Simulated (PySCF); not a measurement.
C2H7N2, multiplicity 2. Atoms are numbered in the order given.

```xyz
11

N      1.9127    -0.0696    -0.4511
C      0.7226    -0.1869     0.3269
C     -0.5791     0.1997    -0.3701
N     -1.7070     0.0005     0.5154
H      1.6708    -0.3671    -1.4090
H      0.8390     0.3933     1.2618
H      0.6192    -1.2447     0.6570
H     -0.7065    -0.4542    -1.2513
H     -0.4716     1.2335    -0.7647
H     -1.6703     0.6648     1.2869
H     -2.5817     0.1809     0.0286
```
Charge 0, spin multiplicity 2.

The structure is a stationary point at PBE0-D3(BJ)/def2-SVP. The isomer is the one that the SMILES or the coordinates give; other isomers of the formula were not compared. One conformer was computed; it need not be the lowest.

The numbers are results of r2SCAN/def2-TZVP in PySCF, not measurements.

ESP charges are fitted to the potential on shells at 1.4 to 2.0 van der Waals radii. Atomic charges (e):

| atom | meta-Löwdin | ESP fit | Mulliken | Löwdin | Mulliken spin |
|---|---|---|---|---|---|
| N1 | -0.33 | -0.66 | -0.33 | -0.04 | 0.99 |
| C2 | -0.11 | 0.46 | -0.05 | -0.38 | -0.11 |
| C3 | -0.10 | 0.15 | -0.07 | -0.36 | 0.04 |
| N4 | -0.52 | -1.01 | -0.52 | -0.17 | 0.00 |
| H5 | 0.20 | 0.29 | 0.18 | 0.14 | -0.04 |
| H6 | 0.11 | -0.02 | 0.08 | 0.13 | 0.01 |
| H7 | 0.13 | 0.01 | 0.11 | 0.15 | 0.10 |
| H8 | 0.10 | 0.03 | 0.07 | 0.12 | 0.00 |
| H9 | 0.08 | -0.01 | 0.08 | 0.11 | 0.00 |
| H10 | 0.22 | 0.36 | 0.21 | 0.15 | 0.00 |
| H11 | 0.22 | 0.39 | 0.21 | 0.15 | 0.00 |

Computed Mayer and Wiberg (Löwdin basis) orders of the bonds:
```csv
bond,Mayer,Wiberg
N1–C2,1.10,1.67
C2–C3,0.96,1.24
C3–N4,1.01,1.48
N1–H5,0.92,0.97
C2–H6,0.95,0.86
C2–H7,0.92,0.82
C3–H8,0.95,0.86
C3–H9,0.97,0.87
N4–H10,0.93,0.95
N4–H11,0.94,0.96
```
